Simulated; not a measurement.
## What each rung costs, and what it gives

The pair of Br⁻ (SMILES [Br-], atom 1) and CS2 (SMILES S=C=S, atoms 2–4), both closed shells, in one local arrangement (a lower one may exist), relaxed at PBE0-D4/def2-TZVPD:

```xyz
4
angstrom
Br 0.7121 -0.2445 -3.2878
S -0.4090 0.2930 -0.4313
C -0.2679 0.1016 1.0907
S -0.0351 -0.1502 2.6284
```

Interaction energies are counterpoise-corrected; the time is that of the whole pair.

Computed with an electronic-structure code (basis: as named in each row); correlated methods freeze the cores. Filled d shells of the heavier atoms are correlated. The def2 sets are not built for correlating such inner shells, so the correlated values are less sure here. B3LYP uses VWN-RPA correlation. Extrapolation: Hartree–Fock as exp(−7.88 √X), correlation as X^−2.97.

Times are rough, for one single point on 4 threads of a shared host (Arm Neoverse V1).

The estimate by CCSD(T) at an estimated basis limit (MP2 extrapolated from triple and quadruple zeta, plus CCSD(T) − MP2 in triple zeta) is -8.62 kcal/mol.

```json
{"method": "HF", "basis": "STO-3G", "time (s)": "under 1", "interaction energy (kcal/mol)": "4.94", "method less estimate": "13.57"}
{"method": "SPW92", "basis": "def2-SVP", "time (s)": "under 1", "interaction energy (kcal/mol)": "-17.20", "method less estimate": "-8.58"}
{"method": "PBE-D4", "basis": "STO-3G", "time (s)": "under 1", "interaction energy (kcal/mol)": "-9.83", "method less estimate": "-1.21"}
{"method": "PBE-D4", "basis": "def2-SVP", "time (s)": "under 1", "interaction energy (kcal/mol)": "-14.71", "method less estimate": "-6.08"}
{"method": "B3LYP-D4", "basis": "6-31G", "time (s)": "under 1", "interaction energy (kcal/mol)": "-6.35", "method less estimate": "2.27"}
{"method": "PBE0-D4", "basis": "def2-SVP", "time (s)": "under 1", "interaction energy (kcal/mol)": "-11.99", "method less estimate": "-3.37"}
{"method": "CCSD(T)", "basis": "def2-SVP", "time (s)": "1", "interaction energy (kcal/mol)": "-4.74", "method less estimate": "3.88"}
{"method": "PBE-D4", "basis": "def2-TZVPPD", "time (s)": "2", "interaction energy (kcal/mol)": "-11.59", "method less estimate": "-2.96"}
{"method": "revPBE-D4", "basis": "def2-TZVPPD", "time (s)": "2", "interaction energy (kcal/mol)": "-10.76", "method less estimate": "-2.14"}
{"method": "BLYP-D4", "basis": "def2-TZVPPD", "time (s)": "2", "interaction energy (kcal/mol)": "-10.31", "method less estimate": "-1.68"}
{"method": "B3LYP-D4", "basis": "def2-TZVPPD", "time (s)": "3", "interaction energy (kcal/mol)": "-9.32", "method less estimate": "-0.70"}
{"method": "PBE0-D4", "basis": "def2-TZVPPD", "time (s)": "3", "interaction energy (kcal/mol)": "-9.93", "method less estimate": "-1.30"}
{"method": "HSE06-D4", "basis": "def2-TZVPPD", "time (s)": "3", "interaction energy (kcal/mol)": "-10.12", "method less estimate": "-1.50"}
{"method": "wB97M-V", "basis": "def2-SVP", "time (s)": "3", "interaction energy (kcal/mol)": "-8.87", "method less estimate": "-0.25"}
{"method": "r2SCAN-D4", "basis": "def2-TZVPPD", "time (s)": "4", "interaction energy (kcal/mol)": "-10.18", "method less estimate": "-1.55"}
{"method": "B2PLYP", "basis": "def2-TZVPPD", "time (s)": "4", "interaction energy (kcal/mol)": "-7.50", "method less estimate": "1.12"}
{"method": "B97M-V", "basis": "def2-TZVPPD", "time (s)": "6", "interaction energy (kcal/mol)": "-9.32", "method less estimate": "-0.70"}
{"method": "wB97X-V", "basis": "def2-TZVPPD", "time (s)": "6", "interaction energy (kcal/mol)": "-7.69", "method less estimate": "0.93"}
{"method": "wB97M-V", "basis": "def2-TZVPPD", "time (s)": "8", "interaction energy (kcal/mol)": "-7.96", "method less estimate": "0.66"}
{"method": "MP2", "basis": "def2-QZVPPD", "time (s)": "10", "interaction energy (kcal/mol)": "-9.16", "method less estimate": "-0.53"}
{"method": "CCSD(T)", "basis": "def2-TZVPPD", "time (s)": "24", "interaction energy (kcal/mol)": "-6.98", "method less estimate": "1.64"}
```

T1 diagnostic: at most 0.021.
